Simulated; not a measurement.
Program: an electronic-structure code.

input.yaml

```yaml
crystal:
  periodic: [false, false, false]
  atoms:
    - { symbol: C, position_ang: [-1.808067, -1.653009, -0.680008] }
    - { symbol: C, position_ang: [-0.330506, -1.247342, -0.805836] }
    - { symbol: B, position_ang: [0.146767, -0.212874, 0.287659] }
    - { symbol: "N", position_ang: [0.880144, 0.949331, -0.029949] }
    - { symbol: Si, position_ang: [1.500532, 2.169283, 1.078149] }
    - { symbol: H, position_ang: [-2.090172, -2.424399, -1.415341] }
    - { symbol: H, position_ang: [-2.027858, -2.054074, 0.323011] }
    - { symbol: H, position_ang: [-2.478613, -0.791479, -0.837253] }
    - { symbol: H, position_ang: [-0.119576, -0.885348, -1.829769] }
    - { symbol: H, position_ang: [0.297736, -2.1519, -0.675707] }
    - { symbol: H, position_ang: [-0.107744, -0.410433, 1.458053] }
    - { symbol: H, position_ang: [1.076333, 1.098863, -1.019681] }
    - { symbol: H, position_ang: [2.988526, 2.259208, 0.983143] }
    - { symbol: H, position_ang: [1.100633, 1.788537, 2.456917] }
    - { symbol: H, position_ang: [0.949965, 3.514834, 0.735813] }
basis:
  gaussian: { orbitals: def2-SVP }
hamiltonian:
  xc: b3lyp
  dispersion: d4
neb:
  order_check: false
  images: 5
  f_tol: 0.05
  max_iterations: 8
  max_displacement: 0.02
  optimiser: cg
  final_atoms:
    - { symbol: C, position_ang: [-1.83751035, -1.5271586, -0.86905262] }
    - { symbol: C, position_ang: [-0.3293836, -1.34403099, -0.63282639] }
    - { symbol: B, position_ang: [0.02710994, -0.16064399, 0.35030189] }
    - { symbol: "N", position_ang: [1.01531091, 0.80241116, 0.0587055] }
    - { symbol: Si, position_ang: [1.53834794, 2.1511691, 1.06290434] }
    - { symbol: H, position_ang: [-2.05452981, -2.40234536, -1.50329138] }
    - { symbol: H, position_ang: [-2.37667574, -1.66464465, 0.08269161] }
    - { symbol: H, position_ang: [-2.27864053, -0.6465177, -1.36569822] }
    - { symbol: H, position_ang: [0.19959434, -1.24570331, -1.59962892] }
    - { symbol: H, position_ang: [0.07139371, -2.26794498, -0.16806959] }
    - { symbol: H, position_ang: [-0.55183591, -0.06388388, 1.41279636] }
    - { symbol: H, position_ang: [1.48438136, 0.70499271, -0.84184701] }
    - { symbol: H, position_ang: [1.3272152, 3.44687883, 0.35055455] }
    - { symbol: H, position_ang: [2.99556305, 2.04066044, 1.37173387] }
    - { symbol: H, position_ang: [0.74775949, 2.12595921, 2.31992702] }
  initial_path: idpp
```

Command:

```bash
$ dft run input.yaml --threads 2 --pin off --max-ram 3072MiB --backend cpu --events-out ev --progress --plain --runs-dir out
```

Q: What does the program answer?

A: The input was rejected before any iteration.

```
Error: YAML parse error: error: line 30 column 14: unknown variant `cg`, expected one of quadratic_models, fire, lbfgs
  --> <input>:30:14
   |
28 |   max_iterations: 8
29 |   max_displacement: 0.02
30 |   optimiser: cg
   |              ^ unknown variant `cg`, expected one of quadratic_models, fire, lbfgs
31 |   final_atoms:
32 |     - { symbol: C, position_ang: [-1.83751035, -1.5271586, -0.86905262] }
```

Time and hardware: the B3LYP-D4/def2-SVP path search behind this (15 atoms in its input) lasted 0.02 s of wall time on 2 threads of Intel Xeon 6975P-C (Granite Rapids). The host was shared, so the time is rough. The program was a development build.
